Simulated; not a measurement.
# Molecular dynamics of FGeH4

input.yaml

```yaml
crystal:
  periodic: [false, false, false]
  atoms:
    - { symbol: Ge, position_ang: [0.000593, 1.0e-06, -0.056973] }
    - { symbol: F, position_ang: [0.001128, 1.0e-06, 1.899364] }
    - { symbol: H, position_ang: [1.473425, 0.0, -0.474726] }
    - { symbol: H, position_ang: [-0.736302, 1.275487, -0.473788] }
    - { symbol: H, position_ang: [-0.736302, -1.275486, -0.473784] }
    - { symbol: H, position_ang: [-0.000943, -2.0e-06, 3.111307] }
magnetization:
  spin_polarized: true
  initial_magnetization: 1
basis:
  gaussian: { orbitals: def2-TZVP }
hamiltonian:
  xc: pbe0
md:
  timestep: 0.5
  n_steps: 200
  ensemble: nve
  temperature: 300.0
  initial_velocities: maxwell_boltzmann
  seed: 6394
```

Run as:

```bash
$ dft run input.yaml --threads 4 --pin off --max-ram 5120MiB --backend cpu --events-out ev --progress --plain --runs-dir out
```

It starts at the highest image of a converged band, a first-order saddle point between two minima.

Output, in part (one step line in 3, the closing report, with atoms numbered from 0):

```
md step     0: t =     0.00 fs  T =   300.0 K  F+E_penalty+E_count = -59288.76091578 eV  E_kin = 0.155112 eV  conserved = -59288.60580378 eV  (28 SCF iters)
md step     3: t =     1.50 fs  T =   285.7 K  F+E_penalty+E_count = -59288.75343428 eV  E_kin = 0.147704 eV  conserved = -59288.60573044 eV  (32 SCF iters)
md step     6: t =     3.00 fs  T =   268.4 K  F+E_penalty+E_count = -59288.74435021 eV  E_kin = 0.138754 eV  conserved = -59288.60559613 eV  (32 SCF iters)
md step     9: t =     4.50 fs  T =   281.4 K  F+E_penalty+E_count = -59288.75119495 eV  E_kin = 0.145508 eV  conserved = -59288.60568703 eV  (31 SCF iters)
md step    12: t =     6.00 fs  T =   306.5 K  F+E_penalty+E_count = -59288.76452672 eV  E_kin = 0.158451 eV  conserved = -59288.60607616 eV  (32 SCF iters)
md step    15: t =     7.50 fs  T =   274.3 K  F+E_penalty+E_count = -59288.74785241 eV  E_kin = 0.141844 eV  conserved = -59288.60600873 eV  (31 SCF iters)
md step    18: t =     9.00 fs  T =   238.3 K  F+E_penalty+E_count = -59288.72849147 eV  E_kin = 0.123204 eV  conserved = -59288.60528771 eV  (32 SCF iters)
md step    21: t =    10.50 fs  T =   335.5 K  F+E_penalty+E_count = -59288.77943352 eV  E_kin = 0.173467 eV  conserved = -59288.60596633 eV  (33 SCF iters)
md step    24: t =    12.00 fs  T =   440.5 K  F+E_penalty+E_count = -59288.83386938 eV  E_kin = 0.227735 eV  conserved = -59288.60613423 eV  (32 SCF iters)
md step    27: t =    13.50 fs  T =   491.7 K  F+E_penalty+E_count = -59288.85996112 eV  E_kin = 0.254226 eV  conserved = -59288.60573470 eV  (32 SCF iters)
md step    30: t =    15.00 fs  T =   576.7 K  F+E_penalty+E_count = -59288.90366066 eV  E_kin = 0.298171 eV  conserved = -59288.60549000 eV  (33 SCF iters)
md step    33: t =    16.50 fs  T =   760.2 K  F+E_penalty+E_count = -59288.99867534 eV  E_kin = 0.393032 eV  conserved = -59288.60564322 eV  (32 SCF iters)
md step    36: t =    18.00 fs  T =   982.5 K  F+E_penalty+E_count = -59289.11497904 eV  E_kin = 0.507995 eV  conserved = -59288.60698356 eV  (32 SCF iters)
md step    39: t =    19.50 fs  T =  1017.8 K  F+E_penalty+E_count = -59289.13196791 eV  E_kin = 0.526234 eV  conserved = -59288.60573348 eV  (31 SCF iters)
md step    42: t =    21.00 fs  T =  1192.6 K  F+E_penalty+E_count = -59289.22225367 eV  E_kin = 0.616643 eV  conserved = -59288.60561113 eV  (31 SCF iters)
md step    45: t =    22.50 fs  T =  1500.7 K  F+E_penalty+E_count = -59289.38348669 eV  E_kin = 0.775915 eV  conserved = -59288.60757128 eV  (30 SCF iters)
md step    48: t =    24.00 fs  T =  1532.7 K  F+E_penalty+E_count = -59289.39806946 eV  E_kin = 0.792472 eV  conserved = -59288.60559772 eV  (32 SCF iters)
md step    51: t =    25.50 fs  T =  1660.0 K  F+E_penalty+E_count = -59289.46366338 eV  E_kin = 0.858306 eV  conserved = -59288.60535729 eV  (30 SCF iters)
md step    54: t =    27.00 fs  T =  1924.1 K  F+E_penalty+E_count = -59289.60255178 eV  E_kin = 0.994833 eV  conserved = -59288.60771865 eV  (32 SCF iters)
md step    57: t =    28.50 fs  T =  1920.1 K  F+E_penalty+E_count = -59289.59798566 eV  E_kin = 0.992768 eV  conserved = -59288.60521798 eV  (31 SCF iters)
md step    60: t =    30.00 fs  T =  2124.5 K  F+E_penalty+E_count = -59289.70520273 eV  E_kin = 1.098474 eV  conserved = -59288.60672893 eV  (32 SCF iters)
md step    63: t =    31.50 fs  T =  2312.4 K  F+E_penalty+E_count = -59289.80300558 eV  E_kin = 1.195618 eV  conserved = -59288.60738761 eV  (33 SCF iters)
md step    66: t =    33.00 fs  T =  2250.2 K  F+E_penalty+E_count = -59289.76845940 eV  E_kin = 1.163431 eV  conserved = -59288.60502797 eV  (32 SCF iters)
md step    69: t =    34.50 fs  T =  2416.8 K  F+E_penalty+E_count = -59289.85586731 eV  E_kin = 1.249561 eV  conserved = -59288.60630599 eV  (31 SCF iters)
md step    72: t =    36.00 fs  T =  2531.9 K  F+E_penalty+E_count = -59289.91692643 eV  E_kin = 1.309103 eV  conserved = -59288.60782378 eV  (31 SCF iters)
md step    75: t =    37.50 fs  T =  2469.7 K  F+E_penalty+E_count = -59289.88117337 eV  E_kin = 1.276951 eV  conserved = -59288.60422252 eV  (32 SCF iters)
md step    78: t =    39.00 fs  T =  2718.4 K  F+E_penalty+E_count = -59290.01399270 eV  E_kin = 1.405536 eV  conserved = -59288.60845711 eV  (31 SCF iters)
md step    81: t =    40.50 fs  T =  2624.7 K  F+E_penalty+E_count = -59289.96282090 eV  E_kin = 1.357098 eV  conserved = -59288.60572305 eV  (32 SCF iters)
md step    84: t =    42.00 fs  T =  2600.9 K  F+E_penalty+E_count = -59289.94992081 eV  E_kin = 1.344778 eV  conserved = -59288.60514250 eV  (32 SCF iters)
md step    87: t =    43.50 fs  T =  2778.9 K  F+E_penalty+E_count = -59290.04485911 eV  E_kin = 1.436827 eV  conserved = -59288.60803235 eV  (31 SCF iters)
md step    90: t =    45.00 fs  T =  2667.0 K  F+E_penalty+E_count = -59289.98379678 eV  E_kin = 1.378970 eV  conserved = -59288.60482657 eV  (32 SCF iters)
md step    93: t =    46.50 fs  T =  2805.2 K  F+E_penalty+E_count = -59290.05773378 eV  E_kin = 1.450422 eV  conserved = -59288.60731135 eV  (33 SCF iters)
md step    96: t =    48.00 fs  T =  2847.1 K  F+E_penalty+E_count = -59290.07916536 eV  E_kin = 1.472083 eV  conserved = -59288.60708216 eV  (32 SCF iters)
md step    99: t =    49.50 fs  T =  2697.1 K  F+E_penalty+E_count = -59289.99930914 eV  E_kin = 1.394512 eV  conserved = -59288.60479743 eV  (33 SCF iters)
md step   102: t =    51.00 fs  T =  2832.6 K  F+E_penalty+E_count = -59290.07138479 eV  E_kin = 1.464581 eV  conserved = -59288.60680380 eV  (33 SCF iters)
md step   105: t =    52.50 fs  T =  2841.5 K  F+E_penalty+E_count = -59290.07631279 eV  E_kin = 1.469149 eV  conserved = -59288.60716405 eV  (31 SCF iters)
md step   108: t =    54.00 fs  T =  2790.3 K  F+E_penalty+E_count = -59290.04763389 eV  E_kin = 1.442691 eV  conserved = -59288.60494322 eV  (28 SCF iters)
md step   111: t =    55.50 fs  T =  2956.0 K  F+E_penalty+E_count = -59290.13664088 eV  E_kin = 1.528364 eV  conserved = -59288.60827703 eV  (32 SCF iters)
md step   114: t =    57.00 fs  T =  2772.4 K  F+E_penalty+E_count = -59290.03864126 eV  E_kin = 1.433466 eV  conserved = -59288.60517531 eV  (32 SCF iters)
md step   117: t =    58.50 fs  T =  2783.9 K  F+E_penalty+E_count = -59290.04491864 eV  E_kin = 1.439379 eV  conserved = -59288.60553942 eV  (34 SCF iters)
md step   120: t =    60.00 fs  T =  2912.8 K  F+E_penalty+E_count = -59290.11427611 eV  E_kin = 1.506031 eV  conserved = -59288.60824485 eV  (32 SCF iters)
md step   123: t =    61.50 fs  T =  2761.7 K  F+E_penalty+E_count = -59290.03198738 eV  E_kin = 1.427892 eV  conserved = -59288.60409495 eV  (32 SCF iters)
md step   126: t =    63.00 fs  T =  2933.2 K  F+E_penalty+E_count = -59290.12474719 eV  E_kin = 1.516567 eV  conserved = -59288.60818052 eV  (28 SCF iters)
md step   129: t =    64.50 fs  T =  2852.6 K  F+E_penalty+E_count = -59290.08121228 eV  E_kin = 1.474920 eV  conserved = -59288.60629224 eV  (31 SCF iters)
md step   132: t =    66.00 fs  T =  2728.9 K  F+E_penalty+E_count = -59290.01577981 eV  E_kin = 1.410973 eV  conserved = -59288.60480654 eV  (31 SCF iters)
md step   135: t =    67.50 fs  T =  2889.2 K  F+E_penalty+E_count = -59290.10134360 eV  E_kin = 1.493822 eV  conserved = -59288.60752128 eV  (31 SCF iters)
md step   138: t =    69.00 fs  T =  2814.8 K  F+E_penalty+E_count = -59290.06134081 eV  E_kin = 1.455364 eV  conserved = -59288.60597721 eV  (32 SCF iters)
md step   141: t =    70.50 fs  T =  2837.8 K  F+E_penalty+E_count = -59290.07348536 eV  E_kin = 1.467253 eV  conserved = -59288.60623242 eV  (31 SCF iters)
md step   144: t =    72.00 fs  T =  2911.7 K  F+E_penalty+E_count = -59290.11313232 eV  E_kin = 1.505480 eV  conserved = -59288.60765243 eV  (28 SCF iters)
md step   147: t =    73.50 fs  T =  2712.1 K  F+E_penalty+E_count = -59290.00707347 eV  E_kin = 1.402266 eV  conserved = -59288.60480795 eV  (32 SCF iters)
md step   150: t =    75.00 fs  T =  2797.3 K  F+E_penalty+E_count = -59290.05247479 eV  E_kin = 1.446304 eV  conserved = -59288.60617120 eV  (32 SCF iters)
md step   153: t =    76.50 fs  T =  2873.8 K  F+E_penalty+E_count = -59290.09378644 eV  E_kin = 1.485848 eV  conserved = -59288.60793813 eV  (31 SCF iters)
md step   156: t =    78.00 fs  T =  2754.4 K  F+E_penalty+E_count = -59290.02832607 eV  E_kin = 1.424129 eV  conserved = -59288.60419665 eV  (31 SCF iters)
md step   159: t =    79.50 fs  T =  2937.1 K  F+E_penalty+E_count = -59290.12707813 eV  E_kin = 1.518620 eV  conserved = -59288.60845765 eV  (31 SCF iters)
md step   162: t =    81.00 fs  T =  2781.7 K  F+E_penalty+E_count = -59290.04387071 eV  E_kin = 1.438274 eV  conserved = -59288.60559661 eV  (28 SCF iters)
md step   165: t =    82.50 fs  T =  2729.4 K  F+E_penalty+E_count = -59290.01630021 eV  E_kin = 1.411215 eV  conserved = -59288.60508558 eV  (31 SCF iters)
md step   168: t =    84.00 fs  T =  2895.6 K  F+E_penalty+E_count = -59290.10525475 eV  E_kin = 1.497153 eV  conserved = -59288.60810163 eV  (29 SCF iters)
md step   171: t =    85.50 fs  T =  2761.6 K  F+E_penalty+E_count = -59290.03267540 eV  E_kin = 1.427872 eV  conserved = -59288.60480372 eV  (30 SCF iters)
md step   174: t =    87.00 fs  T =  2860.4 K  F+E_penalty+E_count = -59290.08638589 eV  E_kin = 1.478941 eV  conserved = -59288.60744471 eV  (30 SCF iters)
md step   177: t =    88.50 fs  T =  2836.7 K  F+E_penalty+E_count = -59290.07355133 eV  E_kin = 1.466684 eV  conserved = -59288.60686701 eV  (29 SCF iters)
md step   180: t =    90.00 fs  T =  2667.3 K  F+E_penalty+E_count = -59289.98377061 eV  E_kin = 1.379085 eV  conserved = -59288.60468557 eV  (30 SCF iters)
md step   183: t =    91.50 fs  T =  2813.8 K  F+E_penalty+E_count = -59290.06174170 eV  E_kin = 1.454829 eV  conserved = -59288.60691292 eV  (31 SCF iters)
md step   186: t =    93.00 fs  T =  2817.4 K  F+E_penalty+E_count = -59290.06378737 eV  E_kin = 1.456695 eV  conserved = -59288.60709245 eV  (31 SCF iters)
md step   189: t =    94.50 fs  T =  2763.8 K  F+E_penalty+E_count = -59290.03408871 eV  E_kin = 1.429004 eV  conserved = -59288.60508448 eV  (31 SCF iters)
md step   192: t =    96.00 fs  T =  2905.4 K  F+E_penalty+E_count = -59290.11040396 eV  E_kin = 1.502230 eV  conserved = -59288.60817382 eV  (31 SCF iters)
md step   195: t =    97.50 fs  T =  2715.7 K  F+E_penalty+E_count = -59290.00916319 eV  E_kin = 1.404109 eV  conserved = -59288.60505442 eV  (31 SCF iters)
md step   198: t =    99.00 fs  T =  2753.0 K  F+E_penalty+E_count = -59290.02898464 eV  E_kin = 1.423401 eV  conserved = -59288.60558397 eV  (31 SCF iters)
md step   200: t =   100.00 fs  T =  2885.3 K  F+E_penalty+E_count = -59290.09966264 eV  E_kin = 1.491820 eV  conserved = -59288.60784239 eV  (28 SCF iters)
Total energy: -59290.09968786 eV, -2178.8709752558 hartree
Atom 0 at    -0.017739     0.078968    -0.736578 Å, force    -0.179090     0.347327    -0.403801 eV/Å
Atom 1 at     0.072624    -0.242934     4.500609 Å, force    -0.136776     0.159076    -0.790738 eV/Å
Atom 2 at     1.443966    -0.171463    -0.471684 Å, force     0.525389    -0.108699     0.132496 eV/Å
Atom 3 at    -0.506244    -0.675205    -1.968708 Å, force    -0.078147    -0.114256    -0.136704 eV/Å
Atom 4 at    -0.879639    -0.202278     0.472525 Å, force    -0.263869    -0.121519     0.420529 eV/Å
Atom 5 at    -0.084824    -0.062173     3.597558 Å, force     0.132493    -0.161928     0.778219 eV/Å
Dipole moment:    -0.056027     0.072794    -0.430123 e Å
```

All steps were run. The conserved energy stayed within 0.45 meV per atom of its start (net change -0.34 meV per atom), so the integration is sound. The kinetic energy rose, since the run started high on the potential surface and went downhill. It ends in pieces (FH + GeH3), so much of that is their flight and rotation, not heat. A run of 0.1 ps of so small a system gives no equilibrium averages.

Between its relaxed ends the band would form F2–H6 and break Ge1–F2. These pairs go: F2–H6 1.21 → 0.93 Å, Ge1–F2 1.96 → 5.25 Å. In the last frame they stand as after the step (other bonds may differ from the relaxed reactants and products). It ends as FH + GeH3. Pairs count as bonded within 1.25 times the sum of covalent radii (0.12 Å more for H–H).

Last frame:

```xyz
6
Properties=species:S:1:pos:R:3
Ge -0.018 0.079 -0.737
F 0.073 -0.243 4.501
H 1.444 -0.172 -0.472
H -0.506 -0.675 -1.969
H -0.880 -0.202 0.472
H -0.085 -0.062 3.598
```

Time of the run: 2.9 min on 4 threads of Arm Neoverse V2 (shared host), peak memory 0.21 GiB.
